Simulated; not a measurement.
Ionisation ladder of nobelium, from No XXIII to No XLIV. Each ion is in the ground configuration listed by NIST, and IE = E(next ion) - E(this ion). All-electron calculation, Dirac Kohn-Sham, PBE, spin-unpolarised, spherical densities, finite nucleus; open shells fill j = l - 1/2 first; Fermi nuclear charge, rms radius 5.9 fm (estimated from 0.836 A^(1/3) + 0.57 fm). Program: a radial shooting solver on a logarithmic mesh with Libxc functionals.

species              configuration  IE, Delta-SCF (eV)  -e(HOMO) (eV)   HOMO  IE, NIST (eV)    kind  error (eV)
No XXIII                      [Hg]              502.20         490.50  6s1/2            496  theory        +6.2
No XXIV         [Xe] 4f14 5d10 6s1              525.77         513.95  6s1/2            520  theory        +5.8
No XXV              [Xe] 4f14 5d10              701.96         685.01  5d5/2            701  theory        +1.0
No XXVI              [Xe] 4f14 5d9              736.13         718.98  5d5/2            734  theory        +2.1
No XXVII             [Xe] 4f14 5d8              770.68         753.34  5d5/2            768  theory        +2.7
No XXVIII            [Xe] 4f14 5d7              805.60         788.08  5d5/2            805  theory        +0.6
No XXIX              [Xe] 4f14 5d6              840.87         823.18  5d5/2            840  theory        +0.9
No XXX               [Xe] 4f14 5d5              876.50         858.63  5d5/2            875  theory        +1.5
No XXXI              [Xe] 4f14 5d4              935.48         916.99  5d3/2            934  theory        +1.5
No XXXII             [Xe] 4f14 5d3              972.69         954.03  5d3/2            969  theory        +3.7
No XXXIII            [Xe] 4f14 5d2              1010.2         991.40  5d3/2           1010  theory        +0.2
No XXXIV             [Xe] 4f14 5d1              1048.1         1029.1  5d3/2           1045  theory        +3.1
No XXXV                  [Xe] 4f14              1220.8         1201.1  5p3/2           1220  theory        +0.8
No XXXVI    [Kr] 4d10 4f14 5s2 5p5              1260.3         1240.5  5p3/2           1260  theory        +0.3
No XXXVII   [Kr] 4d10 4f14 5s2 5p4              1300.0         1280.1  5p3/2           1300  theory        0.0
No XXXVIII  [Kr] 4d10 4f14 5s2 5p3              1340.0         1320.0  5p3/2           1350  theory       -10.0
No XXXIX    [Kr] 4d10 4f14 5s2 5p2              1527.9         1505.6  5p1/2           1500  theory       +27.9
No XL       [Kr] 4d10 4f14 5s2 5p1              1572.6         1550.2  5p1/2           1550  theory       +22.6
No XLI          [Kr] 4d10 4f14 5s2              1706.1         1683.3  5s1/2           1680  theory       +26.1
No XLII         [Kr] 4d10 4f14 5s1              1752.0         1729.0  5s1/2           1730  theory       +22.0
No XLIII            [Kr] 4d10 4f14              2079.1         2040.5  4f7/2           1920  theory      +159.1
No XLIV             [Kr] 4d10 4f13              2157.0         2117.9  4f7/2           2010  theory      +147.0

Reference values: NIST Atomic Spectra Database (exp. = measured, semi-emp. = semi-empirical, theory = theoretical value adopted there). The ionisation energy per charge of the ion left behind rises most, in proportion, at No XXV ([Xe] 4f14 5d10), from 21.907 to 28.079 eV. Spin polarisation and multiplet splitting are left out, so open shells lie too high by an amount that depends on their filling.

Beside tabulated values, note that spin-unpolarised runs miss the spin-polarisation part of the exchange energy of open shells.

Cost: 23 timed runs behind this took 0.12 to 0.18 s of wall time each (median 0.15 s), on one thread (processor not recorded).
